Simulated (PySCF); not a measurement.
Bonds: Cu1-N2, Cu1-O13, N2-C3, N2-C7, C3-C4, C4-C5, C5-C6, C6-C7, O13-C14, C14-C15, C14-C16, C14-C17. C3 carries H8; C4 carries H9; C5 carries H10; C6 carries H11; C7 carries H12; C15 carries H18, H19, H20; C16 carries H21, H22, H23; C17 carries H24, H25, H26.

Geometry: PBE0-D3(BJ)/def2-SVP; GIAO absolute shieldings from PySCF, gas phase, non-relativistic, averaged over equivalent atoms.

At B3LYP/pcSseg-1 (pcSseg-2 on Cu) (330 basis functions):
```tsv
atoms	σ (ppm)
Cu1	397.1
N2	-26.8
C3/C7	23.3
C5	35.8
C4/C6	47.6
C14	110.3
C15/C16/C17	139.1
H8/H12	22.80
H10	23.71
H9/H11	24.10
H18/H19/H20/H21/H22/H23/H24/H25/H26	30.24
O13	239.3
```

Task: What do these become at PBE/pcSseg-1 (pcSseg-2 on Cu)?

Result: 
```
                              atoms  σ at PBE/pcSseg-1 (pcSseg-2 on Cu)  change
                                Cu1                               -28.9  -426.0
                                 N2                                -9.4   +17.4
                              C3/C7                                29.7    +6.4
                                 C5                                43.5    +7.7
                              C4/C6                                50.2    +2.6
                                C14                               109.0    -1.3
                        C15/C16/C17                               140.0    +0.9
                             H8/H12                               22.87   +0.07
                                H10                               23.89   +0.18
                             H9/H11                               24.12   +0.02
H18/H19/H20/H21/H22/H23/H24/H25/H26                               29.97   -0.27
                                O13                               186.9   -52.4
```

The largest change is at Cu1 (Cu bonded to N, O). Cost: 330 basis functions. The order of the carbon signals is the same at both levels.

Wall-clock times with 26 atoms in the input: B3LYP/pcSseg-1 Cu:pcSseg-2 NMR shielding, 45 s; PBE/pcSseg-1 Cu:pcSseg-2 NMR shielding, 68 s. They ran on 2 threads of AMD EPYC 9R45. This isn't a like-for-like benchmark. The hosts were shared with other jobs.
